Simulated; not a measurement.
Am11+, 84 electrons, occupied as [Hg] 5f2 6f2 (not the ground configuration).

Method: scalar-relativistic Kohn-Sham, PBE, spin-polarised, spherical densities, point nucleus; open shells are filled with parallel spins first (spin-orbit coupling, left out, can overturn this in heavy ions); computed with a radial shooting solver on a logarithmic mesh with Libxc functionals.

Energy parts (eV):
| part | energy |
|---|---|
| total | -825972.06 |
| kinetic | 987388.95 |
| electron-nucleus | -2089764.58 |
| Hartree | 289823.59 |
| exchange-correlation | -13420.02 |

Orbitals (lengths in bohr, moments of r in powers of bohr; r(max) is where P^2 peaks):
| orbital | occ. | eigenvalue (eV) | <1/r> | r(max) |
|---|---|---|---|---|
| 1s down | 1 | -125854.4 | 130.7 | 0.007640 |
| 1s up | 1 | -125854.4 | 130.7 | 0.007640 |
| 2s up | 1 | -23978.37 | 30.79 | 0.04588 |
| 2s down | 1 | -23978.36 | 30.79 | 0.04588 |
| 2p up | 3 | -19700.40 | 25.17 | 0.03962 |
| 2p down | 3 | -19700.39 | 25.17 | 0.03962 |
| 3s up | 1 | -6259.065 | 11.31 | 0.1302 |
| 3s down | 1 | -6258.621 | 11.31 | 0.1302 |
| 3p up | 3 | -5081.705 | 9.738 | 0.1339 |
| 3p down | 3 | -5081.239 | 9.739 | 0.1339 |
| 3d up | 5 | -4116.181 | 9.000 | 0.1096 |
| 3d down | 5 | -4115.817 | 9.000 | 0.1096 |
| 4s up | 1 | -1764.739 | 4.945 | 0.2893 |
| 4s down | 1 | -1764.467 | 4.944 | 0.2893 |
| 4p up | 3 | -1380.719 | 4.308 | 0.3109 |
| 4p down | 3 | -1380.491 | 4.307 | 0.3110 |
| 4d up | 5 | -1013.643 | 3.892 | 0.3136 |
| 4d down | 5 | -1013.386 | 3.892 | 0.3136 |
| 4f up | 7 | -631.2686 | 3.554 | 0.2705 |
| 4f down | 7 | -630.8485 | 3.554 | 0.2706 |
| 5s up | 1 | -540.5007 | 2.265 | 0.5951 |
| 5s down | 1 | -539.1254 | 2.269 | 0.5946 |
| 5p up | 3 | -418.6341 | 1.954 | 0.6619 |
| 5p down | 3 | -416.9070 | 1.958 | 0.6612 |
| 5d up | 5 | -294.1228 | 1.663 | 0.7384 |
| 5d down | 5 | -292.1007 | 1.667 | 0.7372 |
| 6s up | 1 | -213.9835 | 1.099 | 1.184 |
| 6s down | 1 | -211.6320 | 1.100 | 1.183 |
| 6p up | 0 | -175.0408 | 0.9472 | 1.350 |
| 5f up | 2 | -174.5182 | 1.289 | 0.8755 |
| 6p down | 0 | -172.6179 | 0.9493 | 1.348 |
| 5f down | 0 | -172.2168 | 1.293 | 0.8734 |
| 7s up | 0 | -115.0913 | 0.6285 | 2.159 |
| 7s down | 0 | -111.7321 | 0.6336 | 2.147 |
| 6f up | 2 | -93.9004 | 0.6357 | 2.063 |
| 6f down | 0 | -90.6754 | 0.6436 | 2.043 |

The highest occupied level is 6f up at -93.900 eV. The configuration is held as typed, so some empty levels lie below it. Spin moment in Bohr magnetons: 4. The density falls to 0.001 e/bohr^3 at r = 3.45 bohr.

The run behind this took 0.47 s of wall time on one thread (processor not recorded).
